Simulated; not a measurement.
An input meant for Cr(tmeda)(hfac)2 (C16H18CrF12N2O4) (charge 0, quintet; atoms displaced at random, 0.08 Å in each coordinate).

```yaml
crystal:
  periodic: [false, false, false]
  atoms:
    - {symbol: Cr, position_ang: [0.255938, -0.001954, 0.142830]}
    - {symbol: N, position_ang: [0.346165, -0.163728, 2.155846]}
    - {symbol: C, position_ang: [0.079686, 1.143266, 2.668131]}
    - {symbol: C, position_ang: [-0.543530, -1.268507, 2.676108]}
    - {symbol: C, position_ang: [1.782302, -0.495093, 2.342661]}
    - {symbol: C, position_ang: [2.685230, 0.436679, 1.395649]}
    - {symbol: N, position_ang: [2.397215, -0.076988, 0.091543]}
    - {symbol: C, position_ang: [2.976944, -1.385503, -0.324683]}
    - {symbol: C, position_ang: [2.875943, 1.198368, -0.809622]}
    - {symbol: H, position_ang: [-0.042840, 1.230798, 3.879784]}
    - {symbol: H, position_ang: [-1.012882, 1.447673, 2.553647]}
    - {symbol: H, position_ang: [0.650900, 2.030910, 2.443636]}
    - {symbol: H, position_ang: [-0.502602, -1.310880, 3.779447]}
    - {symbol: H, position_ang: [-0.361949, -2.148475, 2.284678]}
    - {symbol: H, position_ang: [-1.523400, -0.825734, 2.463094]}
    - {symbol: H, position_ang: [1.942143, -1.407946, 2.155011]}
    - {symbol: H, position_ang: [2.126900, -0.173735, 3.522957]}
    - {symbol: H, position_ang: [3.680770, 0.083735, 1.647399]}
    - {symbol: H, position_ang: [2.496775, 1.462390, 1.556125]}
    - {symbol: H, position_ang: [4.020300, -1.157019, -0.414730]}
    - {symbol: H, position_ang: [2.556829, -1.295372, -1.509351]}
    - {symbol: H, position_ang: [2.489890, -2.087603, 0.163635]}
    - {symbol: H, position_ang: [3.934299, 1.160371, -0.967732]}
    - {symbol: H, position_ang: [2.381664, 0.932013, -1.765969]}
    - {symbol: H, position_ang: [2.607752, 2.221387, -0.468619]}
    - {symbol: O, position_ang: [-1.641389, -0.006719, 0.162270]}
    - {symbol: C, position_ang: [-2.483881, 0.969291, -0.363441]}
    - {symbol: C, position_ang: [-3.700386, 0.543620, -0.738031]}
    - {symbol: F, position_ang: [-4.448932, -0.126818, 0.389397]}
    - {symbol: F, position_ang: [-3.925269, -0.601123, -1.491565]}
    - {symbol: F, position_ang: [-4.451266, 1.484908, -1.128762]}
    - {symbol: C, position_ang: [-2.278590, 2.222875, -0.393472]}
    - {symbol: C, position_ang: [-0.818419, 2.608122, -0.165486]}
    - {symbol: C, position_ang: [-0.557468, 4.158428, -0.206613]}
    - {symbol: F, position_ang: [0.637508, 4.438287, -0.668349]}
    - {symbol: F, position_ang: [-0.269141, 4.385778, 1.341175]}
    - {symbol: F, position_ang: [-1.390038, 4.981932, -0.492066]}
    - {symbol: O, position_ang: [0.281959, 1.894361, 0.095517]}
    - {symbol: H, position_ang: [-3.044456, 3.009305, -0.765502]}
    - {symbol: O, position_ang: [0.243806, -1.991152, 0.175159]}
    - {symbol: C, position_ang: [-0.259642, -2.645708, -0.791507]}
    - {symbol: C, position_ang: [-0.451768, -4.090810, -0.494800]}
    - {symbol: F, position_ang: [-0.973754, -4.153593, 0.685004]}
    - {symbol: F, position_ang: [0.600262, -4.629851, -0.388497]}
    - {symbol: F, position_ang: [-1.232392, -4.824600, -1.335695]}
    - {symbol: C, position_ang: [-0.778985, -2.248298, -2.116833]}
    - {symbol: C, position_ang: [-0.609340, -0.913760, -2.467578]}
    - {symbol: C, position_ang: [-1.237693, -0.322251, -3.878206]}
    - {symbol: F, position_ang: [-2.144766, 0.700384, -3.449601]}
    - {symbol: F, position_ang: [-1.912372, -1.373787, -4.457426]}
    - {symbol: F, position_ang: [-0.311041, 0.221335, -4.592314]}
    - {symbol: O, position_ang: [0.215184, 0.042431, -1.897803]}
    - {symbol: H, position_ang: [-1.441813, -2.894779, -2.783127]}
basis:
  gaussian: {orbitals: def2-SVP, fitting: {mean_field: def2-universal-jkfit}}
magnetization: {spin_polarized: true, initial_magnetization: 4}
hamiltonian: {xc: {name: HF}}
outputs: {forces: true}
```

```sh
$ dft run in.yaml --threads 2 --pin off --events-out ev --progress --plain --max-ram 22528MiB --backend cuda --devices 0, --max-vram 18GiB
```

Question: Predict how the program answers.

Answer: The input was rejected before any iteration. The input holds a key that doesn't belong there.
```
Error: YAML parse error: error: line 61 column 1: unknown field `outputs`, expected one of crystal, accuracy, basis, kpoints, hamiltonian, magnetization, projection, total_charge, correlation, batch, efield, external_charges, scf, relax, neb, saddle, md, ramp, phonons, dielectric, real_time, elastic, magnetic_configurations, gw, evaluate, workflow, output, checkpoint, execution
59 | magnetization: {spin_polarized: true, initial_magnetization: 4}
60 | hamiltonian: {xc: {name: HF}}
61 | outputs: {forces: true}
```

Timing: the run behind this (53 atoms in its input) lasted 0.05 s of wall time on one NVIDIA H100 GPU, with 2 threads of AMD EPYC 7R13. The host and GPU were shared, and the program was a development build.
